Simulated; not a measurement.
Species: Be3+. Configuration: 1s1.

Calculated with a radial shooting solver on a logarithmic mesh with Libxc functionals: non-relativistic Kohn-Sham, PBE, spin-polarised, spherical densities, point nucleus; open shells are filled with parallel spins first.

Energy parts (eV):
| part | energy |
|---|---|
| total | -217.167 |
| kinetic | 216.998 |
| electron-nucleus | -434.669 |
| Hartree | 33.846 |
| exchange-correlation | -33.342 |

Orbitals (lengths in bohr, moments of r in powers of bohr):
1s up: occ. 1; eigenvalue (eV) -192.5225; <r> 0.3777

The highest occupied level is 1s up at -192.52 eV. Spin moment in Bohr magnetons: 1.

Cost: the run behind this took 0.11 s on one thread (processor not recorded).
